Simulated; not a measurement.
Species: neutral silver. Configuration: [Kr] 4d10 5s1 (the NIST ground configuration).

Calculated with a radial shooting solver on a logarithmic mesh with Libxc functionals: scalar-relativistic Kohn-Sham, exchange-only r2SCAN, spin-unpolarised, spherical densities, finite nucleus; meta-GGA in the generalised Kohn-Sham scheme; Fermi nuclear charge, rms radius 4.5454 fm.

Energy parts (eV):
total: -144606.203
kinetic: 150293.180
electron-nucleus: -349662.253
Hartree: 58765.647
exchange: -4002.777

Orbitals (lengths in bohr, moments of r in powers of bohr; <r^-3> diverges for s and p1/2; r(90%) holds 90 % of the orbital's charge):
1s: occ. 2; eigenvalue (eV) -25379.96; <r^4> 4.460e-06; r(90%) 0.0558
2s: occ. 2; eigenvalue (eV) -3750.763; <r^4> 0.0007918; r(90%) 0.208
2p: occ. 6; eigenvalue (eV) -3361.200; <r^4> 0.0005689; <r^-3> 3779; r(90%) 0.192
3s: occ. 2; eigenvalue (eV) -693.1472; <r^4> 0.03665; r(90%) 0.541
3p: occ. 6; eigenvalue (eV) -563.9657; <r^4> 0.03937; <r^-3> 678.0; r(90%) 0.552
3d: occ. 10; eigenvalue (eV) -360.7306; <r^4> 0.03809; <r^-3> 92.12; r(90%) 0.547
4s: occ. 2; eigenvalue (eV) -97.3021; <r^4> 1.368; r(90%) 1.33
4p: occ. 6; eigenvalue (eV) -59.7814; <r^4> 2.128; <r^-3> 108.7; r(90%) 1.49
4d: occ. 10; eigenvalue (eV) -6.7390; <r^4> 14.77; <r^-3> 8.410; r(90%) 2.31
5s: occ. 1; eigenvalue (eV) -3.5122; <r^4> 293.9; r(90%) 5.09

The highest occupied level is 5s at -3.512 eV. The density falls to 0.001 e/bohr^3 at r = 4.30 bohr. The electron density at the nucleus is 1.493e+05 e/bohr^3 (large components only). For comparison, the ionisation energy in NIST's Atomic Spectra Database is 7.576 eV (measured). In exact Kohn-Sham theory the highest level is minus the ionisation energy, but local and semilocal functionals leave it too shallow, through self-interaction and a potential that decays too fast; potentials with the right tail come closer. Summed over all electrons, <r^2> = 49.36 bohr^2, which gives a Langevin (diamagnetic) susceptibility term of -39.1 x 10^-6 cm^3/mol.

Beside tabulated values, note that spin-unpolarised runs miss the spin-polarisation part of the exchange energy of open shells.

Time and hardware: the run behind this took 0.12 s on one thread (processor not recorded).
